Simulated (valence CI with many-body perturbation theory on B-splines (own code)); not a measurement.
Results of a calculation; reference values are marked as such.
## Sensitivity of CI+MBPT for I21+

Level of theory: configuration interaction combined with many-body perturbation theory (CI+MBPT): four valence electrons over a frozen Dirac-Fock core [Ar] 3d10, a basis of 6 s, 6 p, 5 d, 3 f, 1 g functions for each j, with the one-electron correlation potential Σ1, the two-electron term Σ2, the three-electron term Σ3, Breit, model QED; selected CI, second order for the rest, scaled by the run's own slope (own B-spline code, finite nucleus).

No measured spectrum was set against this ion. As an estimate, levels hold to about 250 cm⁻¹ or 0.2 % of their energy and the worst to 1 %, as in measured heavy ions of charge 2 to 7; those with d or f electrons hold less well.

The reference run has the lowest level (4s^2 4p1/2^2) J=0 and an ionisation energy of 649.992 eV. Its largest variational space holds 9998 state functions.

Levels are named by their leading jj configuration (3d3/2^4 stands for four electrons in 3d with j = 3/2), which in mixed levels can hold well under half, so a name can repeat and another be missing. Letters in brackets count levels of one name in rising energy.

Changed runs:
A. core polarisation of operators on → off; lowest core n in screening and Σ2 1 → 4
B. box radius (bohr) 5.2095 → 4.22
C. size limit of the variational space 10000 → 6000
D. box radius (bohr) 5.2095 → 1.27 (bad on purpose)

Excitation energies of the reference run in cm⁻¹, and shifts in cm⁻¹:

| Level | Reference | A | B | C |
| --- | --- | --- | --- | --- |
| (4s^2 4p1/2 4p3/2) J=1 | 100414 | -630 | +0.1 | +0.3 |
| (4s^2 4p1/2 4p3/2) J=2 | 119538 | -293 | +0.1 | +0.5 |
| (4s^2 4p3/2^2) J=2 | 234733 | -682 | +0.2 | +0.2 |
| (4s^2 4p3/2^2) J=0 | 280785 | +294 | +0.1 | 0 |
| (4s 4p1/2^2 4p3/2) J=2 | 473714 | -3298 | +0.4 | +0.1 |
| (4s 4p1/2^2 4p3/2) J=1 | 544763 | -327 | +0.3 | +0.5 |
| (4s 4p1/2 4p3/2^2) J=2 [a] | 579561 | -2612 | +0.4 | +0.1 |
| (4s 4p1/2 4p3/2^2) J=3 | 611009 | -2201 | +0.4 | -0.3 |
| (4s 4p1/2 4p3/2^2) J=0 | 651214 | -822 | +0.4 | 0 |
| (4s 4p1/2 4p3/2^2) J=1 [a] | 665090 | -118 | +0.4 | +0.3 |
| (4s 4p1/2 4p3/2^2) J=2 [b] | 670570 | +19 | +0.4 | +0.2 |
| (4s 4p1/2 4p3/2^2) J=1 [b] | 713704 | +6909 | +0.4 | +0.2 |
| Ionisation energy (eV) | 649.992 | +0.239 | +0.00015 | 0 |

Run D: It gave no result. The program said: "need at least one array to concatenate".

Cost: 5 timed runs behind this (1 unconverged or failed) lasted 22 to 46 s of wall time each (median 43 s), on one thread of Arm Neoverse N1. The hosts were shared with other jobs.
